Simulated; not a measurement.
All-electron atom: the nobelium ion No3+ in [Rn] 5f12 6d1 (not the ground configuration). Method: Dirac Kohn-Sham, PBEsol, spin-unpolarised, spherical densities, finite nucleus; open shells are shared between the two j in proportion to 2j + 1; Fermi nuclear charge, rms radius 5.9 fm (estimated from 0.836 A^(1/3) + 0.57 fm); computed with a radial shooting solver on a logarithmic mesh with Libxc functionals.

Normalised radial functions P(r) = r R(r) (large component), r in bohr:

r	6s1/2	6p1/2	6d3/2
0.0009051	0.0931	0.0196	0.0000
0.001428	0.1177	0.0288	0.0001
0.002271	0.1420	0.0431	0.0002
0.003583	0.1566	0.0649	0.0007
0.005653	0.1459	0.0981	0.0019
0.00892	0.0871	0.1438	0.0053
0.01407	-0.0343	0.1922	0.0148
0.02238	-0.1841	0.2030	0.0390
0.03531	-0.2131	0.0990	0.0879
0.05572	0.0330	-0.1441	0.1525
0.0879	0.3173	-0.2789	0.1523
0.1387	-0.0068	0.0749	-0.0306
0.2206	-0.4335	0.3802	-0.2318
0.348	0.3205	-0.2828	0.0135
0.5491	0.4047	-0.4151	0.3525
0.8663	-0.8820	0.7146	-0.0359
1.367	-0.9374	0.9732	-0.6554
2.157	-0.2532	0.3634	-0.7189
3.43	-0.0158	0.0380	-0.3310
5.411	-0.0001	0.0007	-0.0546

6s1/2: eigenvalue -97.844 eV, 5 radial nodes at r = 0.0126, 0.0534, 0.138, 0.301, 0.638 bohr, <r> = 1.18 bohr, 90 % of the charge inside 1.68 bohr. 6p1/2: eigenvalue -72.260 eV, 4 radial nodes at r = 0.0434, 0.130, 0.300, 0.660 bohr, <r> = 1.30 bohr, 90 % of the charge inside 1.87 bohr. 6d3/2: eigenvalue -26.174 eV, 3 radial nodes at r = 0.131, 0.343, 0.846 bohr, <r> = 2.13 bohr, 90 % of the charge inside 3.16 bohr.

Cost: the run behind this took 0.18 s of wall time on one thread (processor not recorded).
